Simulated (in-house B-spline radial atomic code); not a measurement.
The outermost shell (largest non-relativistic mean radius) with and without relativity; Dirac values are averaged over j. Computed with a B-spline radial code for spherical atoms: non-relativistic Hartree-Fock and Dirac-Hartree-Fock, averages of the configuration (point nuclei without relativity, finite nuclei with it).

| ion | configuration | outermost shell | radius non-relativistic (bohr) | radius Dirac (bohr) | radius change (%) | level non-relativistic (eV) | level Dirac (eV) | spin-orbit splitting (eV) |
| --- | --- | --- | --- | --- | --- | --- | --- | --- |
| Si3+ | [Ne] 3s1 | 3s | 1.8702 | 1.8661 | -0.21648 | -44.666 | -44.759 | - |
| Mn3+ | [Ar] 3d4 | ? | ? | ? | ? | ? | ? | ? |
| Br3+ | [Ar] 3d10 4s2 4p2 | 4p | 1.79 | 1.7815 | -0.47378 | -45.541 | -45.656 | 0.70495 |
| Nb3+ | [Kr] 4d2 | ? | ? | ? | ? | ? | ? | ? |
| Cs3+ | [Kr] 4d10 5s2 5p4 | 5p | 1.9527 | 1.929 | -1.2144 | -44.346 | -44.694 | 2.0451 |
| Ce3+ | [Xe] 4f1 | 5p | 1.7511 | 1.725 | -1.4863 | -51.188 | -51.775 | 3.0737 |
| Nd3+ | [Xe] 4f3 | ? | ? | ? | ? | ? | ? | ? |
| Pt3+ | [Xe] 4f14 5d7 | 5d | 1.4572 | 1.4773 | 1.3824 | -46.572 | -45.174 | 1.6414 |
| U3+ | [Rn] 5f3 | 6p | 1.872 | 1.779 | -4.9665 | -48.921 | -51.801 | 10.004 |
| Db3+ | [Rn] 5f14 6d2 | 6d | 2.0028 | 2.0719 | 3.4544 | -33.825 | -31.835 | 1.1928 |

(1) Fill in the row of Mn3+.

(2) Fill in the row of Nb3+.

(3) Fill in the row of Nd3+.

## Answers

(1) outermost shell: 3d; radius non-relativistic (bohr): 1.029; radius Dirac (bohr): 1.033; radius change (%): 0.3872; level non-relativistic (eV): -51.266; level Dirac (eV): -50.968; spin-orbit splitting (eV): 0.13303.

(2) outermost shell: 4d; radius non-relativistic (bohr): 1.6983; radius Dirac (bohr): 1.7147; radius change (%): 0.96946; level non-relativistic (eV): -36.851; level Dirac (eV): -36.359; spin-orbit splitting (eV): 0.1974.

(3) outermost shell: 5p; radius non-relativistic (bohr): 1.6865; radius Dirac (bohr): 1.6554; radius change (%): -1.8403; level non-relativistic (eV): -53.213; level Dirac (eV): -54.078; spin-orbit splitting (eV): 3.592.

Time and hardware: 20 timed runs behind this needed 0.04 to 2.4 s of wall time each (median 0.46 s), on one thread (processor not recorded).
